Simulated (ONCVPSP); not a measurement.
protactinium (Pa), ONCV: configuration errors across variants

ONCVPSP 4.0.1 input, shortened (lines: element, Z, core and valence counts, functional; n l f; lmax; l rc ep ncon nbas qcut; lloc lpopt rc5 dvloc0; l nproj debl; icmod fcfact rcfact), PBE, scalar-relativistic:

```
  Pa 91.00   13    5        4      upf
    1    0    2.00
    2    0    2.00
    2    1    6.00
    3    0    2.00
    3    1    6.00
    3    2   10.00
    4    0    2.00
    4    1    6.00
    4    2   10.00
    4    3   14.00
    5    0    2.00
    5    1    6.00
    5    2   10.00
    5    3    2.00
    6    0    2.00
    6    1    6.00
    6    2    1.00
    7    0    2.00
    3
    0    2.20    0.00    4    8    5.70
    1    2.60    0.00    4    7    5.60
    2    4.00    0.00    5    9    4.10
    3    2.10    0.00    3    8    9.10
    3    5    2.10    0.00
    0    2    3.80
    1    3    0.50
    2    2    2.70
    3    0    1.80
    1    0.25    0.00
```

In the p channel the program set the typed energies aside and used -0.823, 0.250, 0.750 Ha.

All-electron excitation energies from the reference (eV): (1) 5f2 6s2 6p6 6d1 7s1 6.589; (2) 5f2 6s2 6p6 6d1 7s0 18.414; (3) 5f2 6s2 6p6 6d1 7s0 7p2 6.353.

2 further variants failed, have other tests or too few solved ones, and are left out.

A true bound ghost makes a file unfit for plane-wave use even where its test errors are small: the radial tests pick states by their node count and pass the ghost by.

Errors AE − PS in meV (a dash: test not solved or not reliable):

| change | (1) | (2) | (3) | bound ghosts | GHOST(+) flags above zero |
| --- | --- | --- | --- | --- | --- |
| base | -3.9 | -11 | -4.0 | s | p, d |
| s: nbas 9 | -3.9 | -11 | -4.1 | s | p, d |
| core correction polynomial model core, fcfact 0.1 | -3.9 | -11 | -4.0 | s | p, d |
| f: nproj 1; local potential polynomial inside 1.55 bohr (lpopt 5, dvloc0 0 Ha) | -3.9 | -11 | -4.0 | s | p |
| p: rc 2.54 | -3.9 | -11 | -4.1 | s | p, d |
| d: qcut 3 | -4.4 | -15 | -5.2 | s, d | p |

Task: Give the same row for: s: qcut 5.6; p: qcut 5.5; d: qcut 4; f: qcut 8.9.

Result: -3.9, -11, -4.1; bound ghosts: s; GHOST(+) flags above zero: p, d.

Time and hardware: 7 timed runs behind this took 5.5 to 5.8 s of wall time each (median 5.7 s), on one thread (processor not recorded).
